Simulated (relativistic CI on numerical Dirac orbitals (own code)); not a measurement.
Es III: q coefficients and field-shift factors

Calculated at this level of theory: Dirac-Coulomb-Breit CI, KLI orbitals optimised for each configuration, valence Slater integrals scaled by 0.85, P86 correlation energy added to each configuration, derivatives by finite differences, QED left out (own radial code, finite nucleus).

Configuration list (outside the closed core [Xe] 4f14 5d10 6s2): 5f¹¹6p⁶, 5f¹⁰6p⁶7s, 5f⁹6p⁶7s², 5f¹³6p⁴, 5f¹²6p⁵. The list is cut by size and lacks configurations that can hold low levels.

With x = (α/α₀)² − 1 an excitation energy changes as ω = ω₀ + qx; K = 2q/ω₀ is the relative enhancement. Terms are leading LS components, so labels can repeat. The field-shift factor is F = δν/δ⟨r²⟩ for the transition from the lowest level.

Lowest level 5f¹¹6p⁶ ⁴I°15/2.

| Level | ω₀ (cm⁻¹) | q (cm⁻¹) | K | F (GHz/fm²) |
| --- | --- | --- | --- | --- |
| 5f¹¹6p⁶ ²G°9/2 | 8412.4 | -2132 | -0.507 | 1.56 |
| 5f¹¹6p⁶ ²H°11/2 | 9791.3 | 100.2 | 0.0205 | 2.61 |
| 5f¹¹6p⁶ ⁴I°13/2 | 10692.3 | 8492 | 1.59 | 5.22 |
| 5f¹¹6p⁶ ²P°3/2 | 12363.9 | -2575 | -0.417 | 2.67 |
| 5f¹⁰6p⁶7s ⁶I17/2 | 14995.4 | -106100 | -14.2 | 274 |
| 5f¹⁰6p⁶7s ⁴I15/2 | 16909.2 | -104800 | -12.4 | 268 |
| 5f¹¹6p⁶ ⁴I°9/2 | 17485.8 | 8244 | 0.943 | 6.87 |
| 5f¹¹6p⁶ ²D°5/2 | 19512.6 | 736.4 | 0.0755 | 5.17 |
| 5f¹¹6p⁶ ⁴I°11/2 | 19802.0 | 8474 | 0.856 | 7.39 |
| 5f¹¹6p⁶ ⁴F°7/2 | 20652.6 | 6609 | 0.64 | 7.08 |
| 5f¹¹6p⁶ ⁴S°3/2 | 21419.9 | 6670 | 0.623 | 7.46 |
| 5f¹¹6p⁶ ²G°7/2 | 24027.9 | 1318 | 0.11 | 6.57 |
| 5f¹¹6p⁶ ²K°15/2 | 24070.7 | 5620 | 0.467 | 7.64 |

For a near-neutral ion this model can misplace configurations by up to about 10,000 cm⁻¹ (more where the count of f electrons changes) and terms by 10 to 25 % of their spread. Rates follow the energies as ν³ (E1, M1) or ν⁵ (E2), so they and the lifetimes can be off by large factors. The fine structure of a lone outer electron comes out too small, for d and f at times inverted, and misplaced configurations move strength between like terms.
